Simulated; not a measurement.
Reactions of GeH6SSi (`S[SiH2][GeH3]`).

Program: an electronic-structure code. Geometries: PBE0-D4/def2-TZVP. ΔE: electronic, gas phase. CBS: MP2 limit from def2 TZ/QZ plus the TZ coupled-cluster correction, frozen cores. This one scheme is used for every species. Functionals use def2-TZVPP. For Ge outer-core shells are correlated without core-valence functions, which leaves a few kJ/mol of doubt a bond. Scalar relativity is left out up to krypton. One conformer a species, not always the lowest.

```json
{"reaction": "`S[SiH2][GeH3]` + CH₃OH → `C[O][GeH3]` + `[SiH3]S`", "r2SCAN-D4 (kJ/mol)": "0", "MP2/CBS(def2) (kJ/mol)": "-5"}
{"reaction": "`S[SiH2][GeH3]` + `C[SiH](O)O` → `O[SiH](O)[CH2][GeH3]` + `[SiH3]S`", "r2SCAN-D4 (kJ/mol)": "33", "MP2/CBS(def2) (kJ/mol)": "21"}
{"reaction": "`S[SiH2][GeH3]` + `BS[SiH3]` → `[SiH3][SiH2]S` + `B[S][GeH3]`", "r2SCAN-D4 (kJ/mol)": "23", "MP2/CBS(def2) (kJ/mol)": "29"}
{"reaction": "`S[SiH2][GeH3]` + CH₃OH → `CO[SiH2]S` + GeH₄", "r2SCAN-D4 (kJ/mol)": "-78", "MP2/CBS(def2) (kJ/mol)": "-82"}
{"reaction": "`S[SiH2][GeH3]` + `OBCCl` → `ClC[SiH2][GeH3]` + `OBS`", "r2SCAN-D4 (kJ/mol)": "10", "MP2/CBS(def2) (kJ/mol)": "9"}
{"reaction": "`S[SiH2][GeH3]` + `OCO` → `OCO[SiH2]S` + GeH₄", "r2SCAN-D4 (kJ/mol)": "-81", "MP2/CBS(def2) (kJ/mol)": "-86"}
{"reaction": "`S[SiH2][GeH3]` + CH₃OH → `CO[SiH2][GeH3]` + H₂S", "r2SCAN-D4 (kJ/mol)": "-24", "MP2/CBS(def2) (kJ/mol)": "-24"}
{"reaction": "`S[SiH2][GeH3]` + `[OH][AlH2]` → `[AlH2][O][SiH2]S` + GeH₄", "r2SCAN-D4 (kJ/mol)": "-103", "MP2/CBS(def2) (kJ/mol)": "-108"}
{"reaction": "`S[SiH2][GeH3]` + `C=C(N)Cl` → `C=C(Cl)[SiH2]S` + `[NH2][GeH3]`", "r2SCAN-D4 (kJ/mol)": "-12", "MP2/CBS(def2) (kJ/mol)": "-34"}
{"reaction": "`S[SiH2][GeH3]` + `[SiH3][SiH2]S` → `[SiH3][SiH2][S][GeH3]` + `[SiH3]S`", "r2SCAN-D4 (kJ/mol)": "-30", "MP2/CBS(def2) (kJ/mol)": "-41"}
```

Question: Give the CCSD(T)/CBS values in the same order. (Estimate.)

Answer: the program gave: -2, 25, 26, -78, 9, -81, -26, -105, -29, -34 kJ/mol.

Largest T1 diagnostic: 0.014, for `BS[SiH3]`.

Wall-clock times of runs on species here (3 to 13 atoms): PBE0-D4/def2-TZVPP single point (24 runs), 0.25 to 8.5 s each on 2 to 4 threads, plus one NVIDIA H100 GPU for one of the runs; PBE0-D4/def2-TZVP vibrational analysis (19 runs), 2.9 s to 4.4 min each on 2 to 4 threads, plus one NVIDIA H100 GPU for one of the runs. They ran on various AMD EPYC and Arm Neoverse processors (where recorded). Some hosts and some GPUs were shared, and the program was a development build.
